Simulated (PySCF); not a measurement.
Identify the compound

Molecular formula: C4H7N2P. Simulated spectra:

1H NMR (400 MHz, computed): δ 10.19 (br s, 1H), 8.68 (m, 1H), 3.10 (m, 2H), 1.35 (t, 3H).

13C{1H} NMR (computed): δ 186.5 (C), 167.8 (CH), 26.9 (CH2), 23.0 (CH3).

All values are calculated (PySCF): GFN2-xTB geometry, σ from GIAO-PBE0/pcSseg-1. One averaged value for each set of equivalent atoms, non-relativistic Hamiltonian, no solvent model, one computed conformer.

Chemical shifts δ = σref − σ; 1H and 13C vs TMS, all at this level.

**Question.** Choose the structure that fits.
A. Cc1pcnn1C
B. Cc1n[nH]c(C)p1
C. CCc1[nH]ncp1

**Answer.** C. 

- 4 carbon signals for 4 carbons: no two carbons are equivalent.
- Carbon types of the structure: 1 × C, 1 × CH, 1 × CH2, 1 × CH3, leaving 1 H on heteroatoms.
- δC 186.5: substituted aromatic carbon next to a ring nitrogen.
- δC 167.8: aromatic CH next to a ring nitrogen; the adjacent pyridine-type nitrogen withdraws density from it.
- δC 23.0: methyl carbon; aliphatic region, no heteroatom directly attached.
- δH 10.19: hydrogen on a pyrrole-type ring nitrogen; exchangeable, gas-phase position.
- δH 8.68: hydrogen on an aromatic CH next to a ring nitrogen; ring current plus the neighbouring ring nitrogen.

The others: Cc1pcnn1C has carbons computed at 176.8, 164.9, 40.1, 17.4, with a different DEPT pattern; Cc1n[nH]c(C)p1 would give 2 signals for carbon-bound and other non-exchanging H, not 3.

Exchangeable OH/NH protons stand at their gas-phase positions; hydrogen bonding in a real sample shifts them, mostly to higher δ. Splittings by 31P in the carbon and heteronuclear signals aren't shown, as no couplings were computed. Shifts are as computed. Against solution values, carbons near 30 ppm lie about +3 ppm off and those near 130 ppm about +5 ppm. Of 1211 compounds with measured shifts, 218 miss one by over three times the rms of a fit or turn the order of signals round; such compounds aren't used in these exercises. Multiplicities follow the n + 1 count of equivalent neighbours, as no J values were calculated; m marks all less simple cases, F and P coupling included.

Run times: 3 timed runs behind this (PBE0/pcSseg-1 NMR shielding; inputs of 14 atoms) needed 16 to 67 s of wall time each, on one thread of Arm Neoverse V1 (where recorded). Some hosts were shared with other jobs, which can slow a run.
